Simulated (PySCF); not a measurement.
Species: AlMe2(amdMe), C6H15AlN2.
Geometry (PBE0-D3(BJ)/def2-SVP, Å), atoms numbered from 1 in this order:
```
atom  x, y, z in Å
Al1    1.056   -0.005    0.739
C2     0.925   -0.032    2.701
H3    -0.119    0.037    3.051
H4     1.483    0.800    3.164
H5     1.349   -0.961    3.122
C6     2.815    0.003   -0.143
H7     2.733   -0.065   -1.241
H8     3.447   -0.839    0.191
H9     3.381    0.924    0.085
N10   -0.288    1.100   -0.159
C11   -0.708    2.437   -0.450
C12   -0.909    0.007   -0.589
C13   -2.128    0.016   -1.455
N14   -0.292   -1.094   -0.176
C15   -0.709   -2.425   -0.496
H16   -0.756    2.648   -1.534
H17    0.010    3.146   -0.016
H18   -1.699    2.681   -0.021
H19   -1.827    0.044   -2.515
H20   -2.747    0.901   -1.261
H21   -2.733   -0.886   -1.302
H22   -0.003   -3.143   -0.055
H23   -0.730   -2.621   -1.585
H24   -1.710   -2.672   -0.095
```

ESP-fitted charges (e) from the PBE0/pcSseg-1 (pcSseg-2 on Al) density (PySCF), one withheld:

```json
{"atom": "Al1", "bonded to": "C2 C6 N10 N14", "charge": "+0.9773"}
{"atom": "C2", "bonded to": "Al1 H3 H4 H5", "charge": "-0.8663"}
{"atom": "H3", "bonded to": "C2", "charge": "+0.1410"}
{"atom": "H4", "bonded to": "C2", "charge": "+0.1635"}
{"atom": "H5", "bonded to": "C2", "charge": "+0.1610"}
{"atom": "C6", "bonded to": "Al1 H7 H8 H9", "charge": "-0.7726"}
{"atom": "H7", "bonded to": "C6", "charge": "+0.1186"}
{"atom": "H8", "bonded to": "C6", "charge": "+0.1355"}
{"atom": "H9", "bonded to": "C6", "charge": "+0.1363"}
{"atom": "N10", "bonded to": "Al1 C11 C12", "charge": "-0.3692"}
{"atom": "C11", "bonded to": "N10 H16 H17 H18", "charge": "-0.3753"}
{"atom": "C12", "bonded to": "N10 C13 N14", "charge": "+0.4762"}
{"atom": "C13", "bonded to": "C12 H19 H20 H21", "charge": "?"}
{"atom": "N14", "bonded to": "Al1 C12 C15", "charge": "-0.3413"}
{"atom": "C15", "bonded to": "N14 H22 H23 H24", "charge": "-0.3975"}
{"atom": "H16", "bonded to": "C11", "charge": "+0.1279"}
{"atom": "H17", "bonded to": "C11", "charge": "+0.1550"}
{"atom": "H18", "bonded to": "C11", "charge": "+0.1317"}
{"atom": "H19", "bonded to": "C13", "charge": "+0.1746"}
{"atom": "H20", "bonded to": "C13", "charge": "+0.1700"}
{"atom": "H21", "bonded to": "C13", "charge": "+0.1665"}
{"atom": "H22", "bonded to": "C15", "charge": "+0.1568"}
{"atom": "H23", "bonded to": "C15", "charge": "+0.1329"}
{"atom": "H24", "bonded to": "C15", "charge": "+0.1356"}
```

What is the charge on C13?

The charges add up to the total charge, 0. The others sum to +0.5382, which leaves -0.5382 e for C13 (carbon bonded to C and 3 H); the computed value is -0.5384, the difference coming from rounding.

Add each hydrogen's charge to the atom that carries it.

C2 -0.4008, C6 -0.3822, C11 +0.0393, C13 -0.0273, C15 +0.0278. Atoms without hydrogen keep their charges.

Across which bond do the charges differ most?

Al1–C2: +0.9773 on Al1 against -0.8663 on C2, a difference of 1.8436 e. The lower charge is on the more electronegative element of the two (Pauling values: C 2.55, Al 1.61).

Take the bonds between elements whose Pauling electronegativities differ by more than 0.25. In how many does the more electronegative atom carry the lower charge?

In 21 of 23; it doesn't in N10–C11 and N14–C15.

How much positive and how much negative charge does this set hold in all?

+3.6604 e on 17 atoms and -3.6606 e on 7.

The ESP scheme is a least-squares fit of atom-centred charges to the potential on four shells outside the van der Waals surface, with the total charge fixed. One conformer (not necessarily the lowest) at the PBE0-D3(BJ)/def2-SVP geometry, without solvent, vibrations or thermal averaging.

The PBE0/pcSseg-1 Al:pcSseg-2 NMR shielding run behind this (24 atoms in its input) took 42 s (wall time) on 2 threads of Intel Xeon Platinum 8488C, with a peak memory of 2.1 GiB. The host was shared with other jobs, which can slow a run.
